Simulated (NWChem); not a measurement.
System: BH$_{4}$SCl; SMILES of its parts BCl.S

The following NWChem deck was run.

```
start job
memory heap 200 mb stack 900 mb global 1100 mb
geometry units angstroms noautosym nocenter noautoz
  B      0.983435     0.233393     0.000000
  H      1.604560     0.081022    -1.030919
  H      1.604560     0.081022     1.030919
  Cl    -0.184700     1.633907     0.000000
  S     -0.115163    -1.485054     0.000000
  H     -1.009232    -1.208870     0.978620
  H     -1.009232    -1.208870    -0.978620
end
basis spherical
  B library sto-3g
  H library sto-3g
  Cl library sto-3g
  S library sto-3g
end
dft
  xc hfexch
  iterations 150
end
property
  shielding 5 1 2 4 5 6
end
task dft property
```

NWChem printed, in part:

```
             Northwest Computational Chemistry Package (NWChem) 7.3.0
             --------------------------------------------------------

                             Geometry "geometry" -> ""
                             -------------------------

 Output coordinates in angstroms (scale by  1.889725989 to convert to a.u.)

  No.       Tag          Charge          X              Y              Z
 ---- ---------------- ---------- -------------- -------------- --------------
    1 B                    5.0000     0.98343500     0.23339300     0.00000000
    2 H                    1.0000     1.60456000     0.08102200    -1.03091900
    3 H                    1.0000     1.60456000     0.08102200     1.03091900
    4 Cl                  17.0000    -0.18470000     1.63390700     0.00000000
    5 S                   16.0000    -0.11516300    -1.48505400     0.00000000
    6 H                    1.0000    -1.00923200    -1.20887000     0.97862000
    7 H                    1.0000    -1.00923200    -1.20887000    -0.97862000

 Effective nuclear repulsion energy (a.u.)     131.0040399216

  xc_inp: hfexch multiplicative factor not found.
                              NWChem Property Module
                              ----------------------

  itol2e modified to match energy
  convergence criterion.

                                 NWChem DFT Module
                                 -----------------

 Summary of "ao basis" -> "ao basis" (spherical)
 ------------------------------------------------------------------------------
       Tag                 Description            Shells   Functions and Types
 ---------------- ------------------------------  ------  ---------------------
 B                           sto-3g                  3        5   2s1p
 H                           sto-3g                  1        1   1s
 Cl                          sto-3g                  5        9   3s2p
 S                           sto-3g                  5        9   3s2p

  itol2e modified to match energy
  convergence criterion.

            General Information
            -------------------
          SCF calculation type: DFT
          Wavefunction type:  closed shell.
          No. of atoms     :     7
          No. of electrons :    42
           Alpha electrons :    21
            Beta electrons :    21
          Charge           :     0
          Spin multiplicity:     1
          Use of symmetry is: off; symmetry adaption is: off
          Maximum number of iterations: 150
          AO basis - number of functions:    27
                     number of shells:    17
          Convergence on energy requested:  1.00D-07
          Convergence on density requested:  1.00D-05
          Convergence on gradient requested:  5.00D-04

              XC Information
              --------------
                     Hartree-Fock (Exact) Exchange  1.000

      Superposition of Atomic Density Guess
      -------------------------------------

 Sum of atomic energies:        -873.68780666

      Non-variational initial energy
      ------------------------------

 Total energy =    -873.705123
 1-e energy   =   -1473.844316
 2-e energy   =     469.135153
 HOMO         =      -0.178672
 LUMO         =       0.381578

   convergence    iter        energy       DeltaE   RMS-Dens  Diis-err
 ---------------- ----- ----------------- --------- --------- ---------
 d= 0,ls=0.0,diis     1   -874.4348817344 -1.01D+03  2.17D-02  1.50D-01
 d= 0,ls=0.0,diis     2   -874.4774982849 -4.26D-02  5.90D-03  1.01D-02
 d= 0,ls=0.0,diis     3   -874.4805301035 -3.03D-03  1.65D-03  5.86D-04
 d= 0,ls=0.0,diis     4   -874.4807235361 -1.93D-04  2.17D-04  9.42D-06
 d= 0,ls=0.0,diis     5   -874.4807270117 -3.48D-06  3.36D-05  2.00D-07
 d= 0,ls=0.0,diis     6   -874.4807270856 -7.39D-08  5.33D-06  4.82D-09

         Total DFT energy =     -874.480727085593
      One electron energy =    -1472.168113509742
           Coulomb energy =      524.789496976178
    Exchange-Corr. energy =      -58.106150473595
 Nuclear repulsion energy =      131.004039921566

 Numeric. integr. density =        0.000000000000

                       DFT Final Molecular Orbital Analysis
                       ------------------------------------

 Vector   19  Occ=2.000000D+00  E=-4.021526D-01
              MO Center=  1.3D-01,  8.0D-01,  1.4D-14, r^2= 3.0D+00
   Bfn.  Coefficient  Atom+Function         Bfn.  Coefficient  Atom+Function
  ----- ------------  ---------------      ----- ------------  ---------------
    15     -0.518778  4 Cl py                14      0.493924  4 Cl px
    24     -0.334993  5 S  py                 4      0.257338  1 B  py
     3     -0.249664  1 B  px                13     -0.212784  4 Cl s
    22      0.187535  5 S  s                  6     -0.168363  2 H  s
     7     -0.168363  3 H  s                 11      0.147507  4 Cl py

[...]

          -----------------------------------------
          Chemical Shielding Tensors (GIAO, in ppm)
          -----------------------------------------

                                NWChem CPHF Module
                                ------------------

  scftype          =     RHF
  nclosed          =       21
  nopen            =        0
  variables        =      126
  # of vectors     =        3
  tolerance        = 0.10D-03
  level shift      = 0.00D+00
  max iterations   =       50
  max subspace     =       30

 SCF residual:    1.3506601700770450E-005

Iterative solution of linear equations
  No. of variables      126
  No. of equations        3
  Maximum subspace       30
        Iterations       50
       Convergence  1.0D-04

   iter   nsub   residual    time
   ----  ------  --------  ---------
     1      3    1.25D+00       2.3
     2      6    1.06D-01       2.6
     3      9    1.76D-02       2.9
     4     12    3.93D-03       3.2
     5     15    2.56D-04       3.6
     6     18    5.14D-05       3.9

      Atom:    1  B
        Diamagnetic
    196.8417     -1.8897     -0.0000
     -1.8897    201.8737     -0.0000
     -0.0000     -0.0000    189.0211

        Paramagnetic
    -57.1427      6.2516      0.0000
      6.2516    -51.2573     -0.0000
      0.0000     -0.0000    -74.2455

        Total Shielding Tensor
    139.6990      4.3620      0.0000
      4.3620    150.6164     -0.0000
      0.0000     -0.0000    114.7757

           isotropic =     135.0304
          anisotropy =      25.6722

          Principal Components and Axis System
                 1           2           3
              152.1452    138.1703    114.7757

      1         0.3307      0.9437      0.0000
      2         0.9437     -0.3307      0.0000
      3         0.0000      0.0000      1.0000

      Atom:    2  H
        Diamagnetic
     32.7795     -0.1364     -6.5465
     -0.1364     29.3540      0.6971
     -6.5465      0.6971     32.9355

        Paramagnetic
     -0.5176      0.5285      2.2020
      0.5285      1.2553     -0.4715
      2.2020     -0.4715     -3.9101

        Total Shielding Tensor
     32.2620      0.3921     -4.3445
      0.3921     30.6093      0.2255
     -4.3445      0.2255     29.0254

           isotropic =      30.6322
          anisotropy =       6.9834

          Principal Components and Axis System
                 1           2           3
               35.2878     30.6373     25.9715

      1         0.8216      0.0161      0.5698
      2         0.0415      0.9953     -0.0879
      3        -0.5685      0.0959      0.8171

      Atom:    3  Cl
        Diamagnetic
   1129.5075     -3.7364      0.0000
     -3.7364   1134.3305     -0.0000
      0.0000     -0.0000   1126.1052

        Paramagnetic
     58.6677     97.2223      0.0000
     97.2223     38.7836     -0.0000
      0.0000     -0.0000     12.9399

        Total Shielding Tensor
   1188.1752     93.4858      0.0000
     93.4858   1173.1141     -0.0000
      0.0000     -0.0000   1139.0451

           isotropic =    1166.7781
          anisotropy =     161.4827

          Principal Components and Axis System
                 1           2           3
             1274.4333   1139.0451   1086.8560

      1         0.7349      0.0000     -0.6781
      2         0.6781      0.0000      0.7349
      3         0.0000      1.0000      0.0000

      Atom:    4  S
        Diamagnetic
   1039.5159      1.5954     -0.0000
      1.5954   1040.4328     -0.0000
     -0.0000     -0.0000   1040.3112

        Paramagnetic
   -268.7531     24.4049     -0.0000
     24.4049   -163.0914      0.0000
     -0.0000      0.0000   -108.0014

        Total Shielding Tensor
    770.7629     26.0003     -0.0000
     26.0003    877.3414      0.0000
     -0.0000      0.0000    932.3099

           isotropic =     860.1380
          anisotropy =     108.2577

          Principal Components and Axis System
                 1           2           3
              932.3099    883.3460    764.7583

      1         0.0000      0.2250      0.9744
      2         0.0000      0.9744     -0.2250
      3         1.0000      0.0000      0.0000

      Atom:    5  H
        Diamagnetic
     31.1424     -0.0967     -8.7977
     -0.0967     25.8137      0.8045
     -8.7977      0.8045     32.7651

        Paramagnetic
      1.1174      0.0530      2.0828
      0.0530      1.5361     -0.3772
      2.0828     -0.3772      1.6777

        Total Shielding Tensor
     32.2597     -0.0436     -6.7149
     -0.0436     27.3497      0.4274
     -6.7149      0.4274     34.4428

           isotropic =      31.3508
          anisotropy =      13.2199

          Principal Components and Axis System
                 1           2           3
               40.1640     27.4089     26.4793

      1        -0.6473      0.2247      0.7284
      2         0.0276      0.9618     -0.2722
      3         0.7618      0.1561      0.6288
```

Level: Hartree-Fock/STO-3G, GIAO. STO-3G and 3-21G are far too small for this property and stand as cheap habits. The geometry was optimised at PBE0/def2-SVP. The output numbers the shielded atoms by their place in the input's list. The printed shielding anisotropy is the first printed principal value minus the mean of the other two.
